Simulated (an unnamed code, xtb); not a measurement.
C4H5BOSe: 5 structures ranked

5 gas-phase structures of C4H5BOSe, from a drawn sample of its isomers (lower ones may exist). Each was relaxed with GFN2-xTB:

A. `Bc1cc[se]c1O`, a singlet
B. `Bc1c[se]cc1O`, a singlet
C. `Bc1c[se]c(O)c1`, a singlet
D. `Bc1cc(O)c[se]1`, a singlet
E. `Bc1[se]ccc1O`, a singlet

Problem. Estimate their order in r2SCAN-D4/def2-SVP//GFN2-xTB energy at these geometries, lowest first.

Solution. Calculated order at r2SCAN-D4/def2-SVP//GFN2-xTB: E (0.0), D (2.5), B (6.3), A (6.9), C (10.3) kcal/mol. Less than 1 kcal/mol parts B and A, so the order within that pair means little.

Energies above the lowest of each column, in kcal/mol; the last columns are at r2SCAN-D4/def2-SVP geometries:

| structure | GFN2-xTB | HF/STO-3G | r2SCAN-D4/def2-SVP//GFN2-xTB | r2SCAN-D4/def2-SVP | CCSD(T)/def2-SVP + ΔMP2/def2-TZVPP |
| --- | --- | --- | --- | --- | --- |
| E | 0.0 | 0.0 | 0.0 | 0.0 | 0.0 |
| D | 0.5 | 3.4 | 2.5 | 2.5 | 1.5 |
| B | 1.7 | 3.8 | 6.3 | 6.1 | 4.8 |
| A | 2.6 | 2.6 | 6.9 | 6.8 | 6.4 |
| C | 4.0 | 6.4 | 10.3 | 10.1 | 8.5 |

Every level run on E puts it lowest or level with the lowest. Flexible structures stand in one conformer each, not always the lowest. ΔMP2 is the change of the MP2 energy from the smaller to the larger basis.

Over these structures GFN2-xTB departs from r2SCAN-D4/def2-SVP//GFN2-xTB by 1.9 kcal/mol on average once a common shift is removed. The r2SCAN-D4/def2-SVP//GFN2-xTB energy: about 7.2 s on a shared host (unnamed code).

Hardware for the timed runs behind this: 2 threads of AMD EPYC (Zen 3). The machines were shared with other jobs. The unnamed code was a development build.
